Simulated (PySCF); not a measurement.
**MP2, SCS-MP2 and SOS-MP2 from spin components**

System: F$_{3}$S, charge -1, singlet, at a GFN2-xTB geometry (a state made from the parent by changing its charge). Level: MP2/def2-TZVP in PySCF. Sums are taken with unrounded values, so a last digit can differ.

The PySCF input:
```python
from pyscf import gto, scf, mp

mol = gto.Mole()
mol.atom = '''
    F     1.71325357   -0.67410845    0.10089376
    S     0.19449596    0.33154171    0.05171025
    F    -1.41601136    1.18079348   -0.02186657
    F    -0.64301281   -1.09609250   -0.17095651
'''
mol.basis = 'def2-tzvp'
mol.charge = -1
mol.verbose = 4
mol.build()

mf = scf.RHF(mol)
mf.kernel()

pt = mp.MP2(mf, frozen=8)
pt.kernel()
print('E(MP2) = %.10f' % pt.e_tot)
mf.analyze()
```

It gave an SCF energy of -695.957278 Eh, a same-spin correlation energy of -0.251874 Eh and an opposite-spin one of -0.710276 Eh.

Work out the MP2, SCS-MP2 (6/5 and 1/3) and SOS-MP2 (1.3 and 0) correlation and total energies.

MP2: -0.710276 + (-0.251874) = -0.962151 Eh, total -696.919429 Eh, as the program printed. SCS-MP2: 1.2 × (-0.710276) + (-0.251874)/3 = -0.936290 Eh, total -696.893568 Eh. SOS-MP2: 1.3 × (-0.710276) = -0.923359 Eh, total -696.880637 Eh. Opposite spins carry 74 % of the MP2 correlation; same-spin pairs are already kept apart by exchange.
